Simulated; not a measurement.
Kinetic energies: the exact non-interacting value of the Kohn-Sham orbitals and orbital-free approximations, in hartree. Species: N [He] 2s2 2p3; Be2+ [He]; Cs+ [Xe]; Fr [Rn] 7s1. Method: non-relativistic Kohn-Sham, PBE, spin-polarised, spherical densities, point nucleus; computed with a radial shooting solver on a logarithmic mesh with Libxc functionals. Every spin shell is full or empty, so the densities are truly spherical. Functionals are evaluated on that one density, not self-consistently.

functional            N     Be2+      Cs+       Fr
exact           54.3823  13.5758  7553.29  22474.8
Thomas-Fermi     49.393   12.295   7162.9    21469
TF + vW/9        54.286   13.804   7501.0    22328
TF + vW/5        58.201   15.011   7771.4    23015
LC94             54.443   13.747   7556.8    22484
revAPBEK         54.835   13.852   7573.2    22518
Perdew 92        54.296   13.807   7501.6    22330
Thakkar          54.491   13.781   7506.1    22298
Pearson          52.649   13.133   7484.5    22296
LKT              78.815   21.874   8948.9    25942
PG1              75.041   20.859   8647.5    25176
DePristo-Kress   53.980   13.803   7543.7    22433
Ernzerhof        55.070   14.296   7520.8    22373

Timing: 4 timed runs behind this needed 0.11 to 0.45 s of wall time each, on one thread (processor not recorded).
